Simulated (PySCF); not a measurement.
# Relativistic terms along the 4-electron series

Hartree-Fock calculated with PySCF 2.14 for the closed shells 1s1/2, 2s1/2, each ion in its own even-tempered s, p basis with a Gaussian nucleus. DC is four-component Dirac-Coulomb; Gaunt and Breit enter at first order (for levels, after relaxing the spinors in their mean field); X2C-1e keeps the bare 1/r₁₂; QED is absent.

Interval 2p3/2 − 2p1/2 (empty levels) in eV:

| ion | bare X2C-1e | screened X2C-1e | DC | DC+Breit | bare/DC+Breit | screened/DC+Breit |
| --- | --- | --- | --- | --- | --- | --- |
| N³⁺ | 0.03462 | 0.02472 | 0.02514 | 0.02129 | 1.626 | 1.161 |
| K¹⁵⁺ | 4.249 | 3.799 | 3.849 | 3.673 | 1.157 | 1.034 |
| Zn²⁶⁺ | 30.65 | 28.58 | 28.85 | 28.03 | 1.093 | 1.020 |
| Mo³⁸⁺ | 128.9 | 122.6 | 123.5 | 121.0 | 1.065 | 1.013 |
| I⁴⁹⁺ | 349.8 | 335.9 | 338.3 | 332.7 | 1.051 | 1.010 |
| Gd⁶⁰⁺ | 796.0 | 769.1 | 774.3 | 763.6 | 1.042 | 1.007 |
| Re⁷¹⁺ | 1618 | 1569 | 1580 | 1561 | 1.036 | 1.005 |
| Fr⁸³⁺ | 3223 | 3136 | 3159 | 3124 | 1.032 | 1.004 |
| No⁹⁸⁺ | 7091 | 6909 | 6970 | 6901 | 1.028 | 1.001 |

The bare one-electron operator overshoots most at low Z (ratio 1.63 for N³⁺, 1.03 for No⁹⁸⁺), because the two-electron spin-orbit terms, set mainly by the inner electrons, fall against the nuclear term as σ/Z; here (ratio − 1) × Z is 4.4 for the first ion and 2.8 for the last. From Z = 19 to 102 the DC+Breit interval grows as Z to the power 4.49.

Timing: 9 timed runs behind this needed 29 to 78 s of wall time each (median 44 s), on one thread of various AMD EPYC, Arm Neoverse and Intel Xeon processors. The hosts were shared with other jobs, which can slow a run.
